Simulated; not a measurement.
C2H6F2NSc, SMILES `C[N](C)[Sc]([F])[F]` from Hartree–Fock to CCSD(T)

```xyz
12

C    -1.0501   -0.4903    0.8457
N     0.0080    0.0135    0.0024
C     0.2696   -0.8559   -1.1200
Sc    0.9780    1.6868    0.3436
F     2.3109    2.1640   -0.8581
F     0.4908    2.6681    1.8430
H    -0.8055   -1.4806    1.2576
H    -1.9959   -0.5946    0.2936
H    -1.2321    0.1830    1.6891
H     1.0738   -0.4560   -1.7454
H    -0.6189   -0.9758   -1.7575
H     0.5714   -1.8622   -0.7939
```

Charge 0, multiplicity 1. Correlated methods include outer-core shells of Sc, which these sets cover unevenly. Scalar relativity is left out up to krypton. All single points use the PBE0-D4/def2-TZVP geometry. It is one conformer, not always the lowest. Frozen core, restricted reference.

```csv
basis,HF (Eh),MP2 corr.
def2-SVP,-1092.16225,-1.05278
def2-TZVPP,-1092.66404,-1.36977
def2-QZVPP,-1092.69338,-1.49868
```

(1) Estimate the CCSD correlation energy and the (T) correction in each basis where they were run (hartree).

Results:

(1) 
```
   basis  CCSD corr.       (T)
def2-SVP    -1.09984  -0.02810
```

Wall-clock times of runs on this molecule (12 atoms): PBE0-D4/def2-SVP single point, 1.7 s; MP2/def2-TZVPP single point, 5.5 s; PBE0-D4/def2-TZVP relaxation, 27 s; PBE0-D4/def2-TZVP vibrational analysis, 3.9 min. They ran on 4 threads of Arm Neoverse V2. The hosts were shared, and the program was a development build.
